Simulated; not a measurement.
U74+, configuration [Ar]. Calculated with a radial shooting solver on a logarithmic mesh with Libxc functionals: non-relativistic Kohn-Sham, BLYP, spin-polarised, spherical densities, point nucleus; relativity is left out, which matters for an element this heavy.

Unscreened Slater integrals over Kohn-Sham orbitals (eV). They are taken over the spin-up orbitals. Empty in this configuration: 3d.

\begin{tabular}{lr}
integral & value \\ \hline
F0(3p,3p) & 162.32 \\
F2(3p,3p) & 81.648 \\
F0(3p,3s) & 156.81 \\
G1(3p,3s) & 98.918 \\
F0(3p,2p) & 213.44 \\
F2(3p,2p) & 56.350 \\
G0(3p,2p) & 21.869 \\
G2(3p,2p) & 24.560 \\
F0(3p,3d) & 172.66 \\
F2(3p,3d) & 82.032 \\
G1(3p,3d) & 81.900 \\
G3(3p,3d) & 56.381 \\
F0(3s,3s) & 152.41 \\
F0(3s,2p) & 199.55 \\
G1(3s,2p) & 21.015 \\
F0(3s,3d) & 165.97 \\
G2(3s,3d) & 57.052 \\
F0(2p,2p) & 430.87 \\
F2(2p,2p) & 207.19 \\
F0(2p,3d) & 238.42 \\
F2(2p,3d) & 78.312 \\
G1(2p,3d) & 76.233 \\
G3(2p,3d) & 44.256 \\
F0(3d,3d) & 190.75 \\
F2(3d,3d) & 99.737 \\
F4(3d,3d) & 64.802 \\
\end{tabular}

Run time: the run behind this took 0.08 s on one thread (processor not recorded).
